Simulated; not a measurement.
Results of a calculation; reference values are marked as such.
Effect of the nuclear size on the radium ion Ra+, [Rn] 7s1. Level of theory: Dirac Kohn-Sham, LDA (Slater exchange, Perdew-Wang correlation), spin-unpolarised, spherical densities, finite nucleus; Fermi nuclear charge, rms radius 5.7211 fm (a radial shooting solver on a logarithmic mesh with Libxc functionals). The rms radius is varied about that value; shifts are against it.

| rms radius (fm) | total energy shift (eV) | density at nucleus (e/bohr^3) | 1s1/2 shift (meV) | 2s1/2 shift (meV) | 6s1/2 shift (meV) | 6p1/2 shift (meV) | 7s1/2 shift (meV) | 7p1/2 (empty) shift (meV) |
|---|---|---|---|---|---|---|---|---|
| 4.697 | -81.0 | 4.882e+06 | -31800 | -5130 | -12.2 | 1.07 | -1.36 | 0.422 |
| 5.4122 | -25.3 | 4.542e+06 | -9900 | -1600 | -3.80 | 0.334 | -0.423 | 0.131 |
| 5.7211 | 0 | 4.415e+06 | 0.000 | 0.000 | 0.000 | 0.000 | 0.000 | 0.000 |
| 5.9385 | 18.2 | 4.332e+06 | 7130 | 1150 | 2.73 | -0.240 | 0.305 | -0.095 |
| 6.3447 | 53.1 | 4.188e+06 | 20800 | 3360 | 7.98 | -0.700 | 0.888 | -0.276 |

Slopes of the eigenvalues against <r^2> in GHz/fm^2, as finite differences over the two radii next to the reference (eigenvalue slopes, not the field-shift constants of lines): 1s1/2 689000, 2s1/2 111000, 6s1/2 264, 6p1/2 -23.2, 7s1/2 29.5, 7p1/2 (empty) -9.15.

Timing: 5 timed runs behind this needed 0.21 s of wall time each, on one thread (processor not recorded).
